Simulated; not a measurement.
Question: The mean radii <r> (bohr) of the occupied orbitals of an atom or ion are listed with their occupations. All-electron calculation, Dirac Kohn-Sham, PBE, spin-unpolarised, spherical densities, point nucleus. Program: a radial shooting solver on a logarithmic mesh with Libxc functionals.

| orbital | occ. | <r> |
|---|---|---|
| 1s1/2 | 2 | 0.01320 |
| 2s1/2 | 2 | 0.05424 |
| 2p1/2 | 2 | 0.04380 |
| 2p3/2 | 4 | 0.05407 |
| 3s1/2 | 2 | 0.1350 |
| 3p1/2 | 2 | 0.1259 |
| 3p3/2 | 4 | 0.1418 |
| 3d3/2 | 0.4 | 0.1206 |
| 3d5/2 | 0.6 | 0.1253 |

Name the element and its charge. Open shells, if any, are shared by 2j + 1.

Answer: Z = 94, plutonium, charge +75: Pu75+ in [Ar] 3d1. The 1s radius gives Z: for a bare nucleus <r> = (2 gamma + 1)/(2Z) with gamma = sqrt(1 - (Z/c)^2), 0.01306 bohr for Z = 94, and screening makes it slightly larger (0.01320 here). The occupations add up to 19, and the charge is Z minus that.

The calculation behind this took 0.06 s (wall time) on one thread (processor not recorded).
